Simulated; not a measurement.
Input (PBE0/def2-TZVP):

Input:
```yaml
crystal:
  periodic: [false, false, false]
  atoms:
    - {symbol: Ce, position_ang: [0.00000000, 0.00000000, 0.00000000]}
basis:
  gaussian:
    orbitals: def2-TZVP
hamiltonian:
  xc: {name: PBE0}
total_charge: -1
magnetization: {spin_polarized: true, initial_magnetization: 1}
scf: {lower_state_search: full}
```

End of the output:

```
mean field evaluation 288: about -12922.4738 eV, gradient 1.8e-4 eV
mean field evaluation 320: about -12922.4086 eV, gradient 2.9e0 eV
mean field evaluation 352: about -12922.4738 eV, gradient 7.6e-4 eV
mean field evaluation 384: about -12922.4241 eV, gradient 2.9e-1 eV
mean field evaluation 416: about -12905.7101 eV, gradient 7.3e1 eV
mean field evaluation 448: about -12921.4964 eV, gradient 7.0e0 eV
mean field evaluation 480: about -12922.1384 eV, gradient 2.5e-1 eV
mean field evaluation 512: about -12917.5484 eV, gradient 3.8e1 eV
mean field evaluation 544: about -12922.4737 eV, gradient 5.6e-2 eV
mean field evaluation 576: about -12922.3761 eV, gradient 4.4e0 eV
mean field evaluation 608: about -12922.6021 eV, gradient 3.1e-2 eV
mean field evaluation 640: about -12922.5805 eV, gradient 2.4e-1 eV
mean field evaluation 672: about -12922.6021 eV, gradient 2.8e-4 eV
mean field evaluation 704: about -12920.4605 eV, gradient 1.4e1 eV
mean field evaluation 736: about -12922.4732 eV, gradient 2.9e-2 eV
mean field evaluation 768: about -12922.4737 eV, gradient 2.8e-2 eV
mean field evaluation 800: about -12922.6021 eV, gradient 1.8e-2 eV
mean field evaluation 832: about -12922.4736 eV, gradient 4.5e-2 eV
mean field evaluation 864: about -12922.4729 eV, gradient 4.9e-2 eV
mean field evaluation 896: about -12922.4649 eV, gradient 7.9e-2 eV
mean field evaluation 928: about -12921.8864 eV, gradient 6.2e0 eV
mean field evaluation 960: about -12921.9304 eV, gradient 5.1e0 eV
mean field evaluation 992: about -12922.4738 eV, gradient 1.6e-4 eV
mean field evaluation 1024: about -12922.4722 eV, gradient 1.0e-1 eV
mean field evaluation 1056: about -12922.4330 eV, gradient 6.5e-2 eV
mean field evaluation 1088: about -12922.5444 eV, gradient 8.6e-1 eV
mean field evaluation 1120: about -12922.2398 eV, gradient 1.1e0 eV
mean field -12922.60209737 eV, -474.8968678242 hartree, gradient 6.4e-7 eV, S^2 1.768216; 51 other end points of the search recorded, 0 dependent functions left out
reference -12922.60211344 eV, -474.8968684146 hartree; 16, 15 occupied and 77, 78 virtual orbitals, 891 factors
Total energy: -12922.60211344 eV, -474.8968684146 hartree
```

This run is for the doublet of Ce⁻; the anion's ground state is a quartet. The determinant is spin-contaminated: <S^2> is 1.77 against 0.75 for a pure doublet.
